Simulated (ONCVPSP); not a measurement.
Debugging a pseudopotential input (scandium (Sc), ONCVPSP 4.0.1)

Command:

```bash
oncvpsp.x < Sc.dat > Sc.out
```

Input:

```
# ATOM AND REFERENCE CONFIGURATION
# atsym  z   nc   nv     iexc    psfile
  Sc 21.00    5    2  -001012      upf
#
#   n    l    f
    1    0    2.00
    2    0    2.00
    2    1    6.00
    3    0    2.00
    3    1    6.00
    3    2    1.00
    4    0    2.00
#
# PSEUDOPOTENTIAL AND OPTIMIZATION
# lmax
    2
#
#   l,   rc,      ep,       ncon, nbas, qcut
    0    3.20    0.00    4    8    1.70
    1    3.20    0.23    3    6    2.40
    2    2.55    0.00    5    9    5.80
#
# LOCAL POTENTIAL
# lloc, lpopt,  rc(5),   dvloc0
    4    5    2.25    0.00
#
# VANDERBILT-KLEINMAN-BYLANDER PROJECTORs
# l, nproj, debl
    0    2    0.40
    1    2    3.50
    2    2    0.90
#
# MODEL CORE CHARGE
# icmod, fcfact, rcfact
    0    0.00    0.00
#
# LOG DERIVATIVE ANALYSIS
# epsh1, epsh2, depsh
   -2.00    5.00    0.02
#
# OUTPUT GRID
# rlmax, drl
    1.00    0.01
#
# TEST CONFIGURATIONS
# ncnf
    4
# nvcnf
#   n    l    f
    2
    3    2    1.00
    4    0    1.00
#
    2
    3    2    1.00
    4    0    0.00
#
    2
    3    2    1.00
    4    0    1.50
#
    3
    3    2    1.00
    4    0    0.00
    4    1    2.00
#
```

This is an input that runs to its end, with one change: rlmax set to 1 bohr. The unchanged file is no sound one. Note: no bound ghost flagged; GHOST(+) flagged for s at 28.8 eV, p at 109.3 eV.

Question: How does the run end?

Answer: The program refuses the input: "test_data: must have rlmax>rcmax".

```
ONCVPSP  (Optimized Norm-Conservinng Vanderbilt PSeudopotential)
scalar-relativistic version 4.0.1

test_data: must have rlmax>rcmax
ERROR: test_data found   1 ERROR; stopping
```
